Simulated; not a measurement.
A nudged elastic band was laid between two geometries of CH$_{4}$AsFS (8 atoms, charge 0, multiplicity 1).

Computed with an electronic-structure code, RKS B3LYP-D4/def2-SVP.

```json
{
 "movable images": "5",
 "climbing image": "yes",
 "spring": "5.0 eV/Å²",
 "optimiser": "lbfgs",
 "start path": "through a guess of the saddle point",
 "force threshold": "0.05 eV/Å",
 "iteration limit": "60",
 "end points": "relaxed",
 "largest step": "0.5 Å"
}
```

Image 0:

```xyz
8
Properties=species:S:1:pos:R:3
F -0.993 0.904 0.605
C 0.139 0.417 -0.005
S 1.421 -0.036 1.201
As -0.248 -1.197 -1.147
H 0.527 1.202 -0.674
H 1.738 1.229 1.568
H -0.906 -1.957 0.005
H -1.586 -0.619 -1.610
```

Image 6:

```xyz
8
Properties=species:S:1:pos:R:3
F -0.980 1.137 1.010
C -0.126 0.568 0.087
S 1.321 -0.185 0.875
As -1.205 -0.776 -0.955
H 0.196 1.359 -0.610
H 1.893 0.973 1.294
H -0.985 -1.903 0.056
H -0.021 -1.228 -1.813
```

(1) Which bonds break or form, and what moves?

(2) Give the energies along the band, and the barrier.

(3) What is the geometry of the highest image?

## Answers

(1) No bond is made or broken. The height of As4 over the plane of its neighbours goes from 0.91 to -0.89 Å.

(2) It converged. The highest image is number 3 of 0 to 6, 42.7 kcal/mol above the first end and 42.6 kcal/mol above the last; the last end lies 0.1 kcal/mol above the first. Neighbouring images differ by up to 1.6 eV, so the band resolves the path poorly. The order of the point at the top wasn't checked.

```
image  path coordinate (Å)  energy (kcal/mol)  height of As4 over the plane of its neighbours (Å)
    0                 0.00                0.0                                                0.91
    1                 0.44                3.4                                                0.79
    2                 0.88               19.6                                                0.48
    3                 1.32               42.7                                               -0.01
    4                 2.03                5.2                                               -0.74
    5                 2.75                0.8                                               -0.88
    6                 3.46                0.1                                               -0.89
```

(3) 
```xyz
8
Properties=species:S:1:pos:R:3
F -0.837 1.220 0.902
C 0.047 0.544 0.096
S 1.497 -0.018 1.051
As -0.703 -1.010 -0.791
H 0.353 1.225 -0.713
H 1.695 1.173 1.672
H -0.699 -2.327 -0.119
H -1.261 -0.864 -2.154
```

The run took 3.5 min on 2 threads of Intel(R) Xeon(R) Gold 6455B (Sapphire Rapids), with other jobs on the host, peak memory 0.24 GiB.
